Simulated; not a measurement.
Consider the hydrogen abstraction from a Ge–H bond: `[CH3][GeH2][C]#N` + `[OH]`• → `[CH3][GeH][C]#N`• + H₂O.

Computed with an electronic-structure code on PBE0-D4/def2-TZVP structures; ΔE is electronic, products minus reactants. CCSD(T)/CBS is the MP2 limit (def2-TZVPP, def2-QZVPP) plus CCSD(T) − MP2 in def2-TZVPP, frozen cores. This one scheme is used for every species. Functionals use def2-TZVPP. B3LYP here is the variant with VWN-RPA as its local correlation; programs differ in this. HSE06 is defined as in plane-wave codes. No spin–orbit coupling; open shells (•) take unrestricted orbitals. For Ge outer-core shells are correlated without core-valence functions, which leaves a few kJ/mol of doubt a bond. Scalar relativity is left out up to krypton.

`[CH3][GeH2][C]#N`:

```xyz
9

C     1.240    0.196   -0.386
Ge   -0.469    0.371    0.519
C    -1.624   -1.030   -0.141
N    -2.292   -1.874   -0.551
H     1.674   -0.781   -0.175
H     1.923    0.972   -0.037
H     1.103    0.300   -1.462
H    -1.184    1.689    0.201
H    -0.371    0.156    2.033
```

`[OH]`•:

Z-matrix (Å, degrees):
```
O
H 1 0.973
```

`[CH3][GeH][C]#N`•:

```xyz
8

C    -0.970   -0.566    0.519
Ge    0.367    0.843    0.351
C     1.152    0.731   -1.401
N     1.572    0.732   -2.476
H    -1.434   -0.520    1.503
H    -1.733   -0.446   -0.248
H    -0.483   -1.535    0.392
H     1.527    0.761    1.360
```

H₂O:

Z-matrix (Å, degrees):
```
O
H 1 0.960
H 1 0.960 2 105.1
```

| level | ΔE (kcal/mol) | difference from CCSD(T)/CBS |
| --- | --- | --- |
| LDA (SPW92) | -47.1 | -12.1 |
| HSE06-D4 | -35.2 | -0.2 |
| CAM-B3LYP-D4 | -33.6 | 1.4 |
| ωB97M-V | -34.8 | 0.2 |
| BLYP | -37.1 | -2.1 |
| r2SCAN | -34.9 | 0.1 |
| B3LYP | -34.5 | 0.5 |
| r2SCAN0 | -32.4 | 2.6 |
| BHLYP | -28.9 | 6.1 |
| CAM-B3LYP | -33.8 | 1.2 |
| HF/def2-SVP | -15.4 | 19.6 |
| CCSD(T)/def2-SVP | -29.2 | 5.8 |
| MP2/def2-TZVPP | -36.7 | -1.7 |
| HF/CBS(def2) | -17.5 | 17.5 |
| MP2/CBS(def2) | -38.9 | -3.9 |
| CCSD/CBS(def2) | -33.5 | 1.5 |
| CCSD(T)/CBS | -35.0 | 0 |

Largest T1 diagnostic among the species: 0.017.

At CCSD(T), def2-SVP lies +5.8 kcal/mol from the extrapolated value and def2-TZVPP +2.2 kcal/mol. From r2SCAN to r2SCAN0 (25 % exact exchange), in def2-TZVPP and without D4, ΔE moves by +2.5 kcal/mol.

CCSD(T)/CBS has its own doubt, a few kJ/mol and more with outer-core shells, so smaller differences from it don't rank the levels.

Wall times of runs on species here (2 to 9 atoms): PBE0-D4/def2-TZVPP single point (4 runs), 0.2 to 4.7 s each; B3LYP-D4/def2-TZVPP single point (4 runs), 0.25 to 8.1 s each; B97M-V/def2-TZVPP single point (4 runs), 0.55 to 8 s each; CCSD(T)/def2-SVP single point (4 runs), 0.15 to 12 s each; MP2/def2-QZVPP single point (2 runs), 24 to 48 s each; CCSD(T)/def2-TZVPP single point (4 runs), 0.3 s to 3.2 min each. They ran on 2 to 4 threads of AMD EPYC 7B13 or AMD EPYC 7R13 (where recorded). Some hosts were shared with other jobs. The program was a development build.
